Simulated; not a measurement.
Xe4+, configuration [Kr] 4d10 5s2 5p2. Method: scalar-relativistic Kohn-Sham, PBEsol, spin-polarised, spherical densities, finite nucleus; open shells are filled with parallel spins first (spin-orbit coupling, left out, can overturn this in heavy ions); Fermi nuclear charge, rms radius 4.7859 fm; computed with a radial shooting solver on a logarithmic mesh with Libxc functionals.

Unscreened Slater integrals over Kohn-Sham orbitals (hartree). They are taken over the spin-up orbitals.

| integral | value |
|---|---|
| F0(5p,5p) | 0.46532 |
| F2(5p,5p) | 0.25483 |
| F0(5p,5s) | 0.49187 |
| G1(5p,5s) | 0.33311 |
| F0(5p,4d) | 0.57394 |
| F2(5p,4d) | 0.17224 |
| G1(5p,4d) | 0.053959 |
| G3(5p,4d) | 0.051365 |
| F0(5p,4p) | 0.58339 |
| F2(5p,4p) | 0.15220 |
| G0(5p,4p) | 0.030827 |
| G2(5p,4p) | 0.039888 |
| F0(5s,5s) | 0.52565 |
| F0(5s,4d) | 0.63654 |
| G2(5s,4d) | 0.079699 |
| F0(5s,4p) | 0.64881 |
| G1(5s,4p) | 0.049445 |
| F0(4d,4d) | 1.0344 |
| F2(4d,4d) | 0.52495 |
| F4(4d,4d) | 0.34921 |
| F0(4d,4p) | 1.0983 |
| F2(4d,4p) | 0.56017 |
| G1(4d,4p) | 0.71316 |
| G3(4d,4p) | 0.44301 |
| F0(4p,4p) | 1.1761 |
| F2(4p,4p) | 0.61746 |

Derived for the open shells (J is the average intra-shell exchange parameter used in DFT+U). 5p: J = F2/5 = 0.05097 hartree.

Time and hardware: the run behind this took 0.23 s on one thread (processor not recorded).
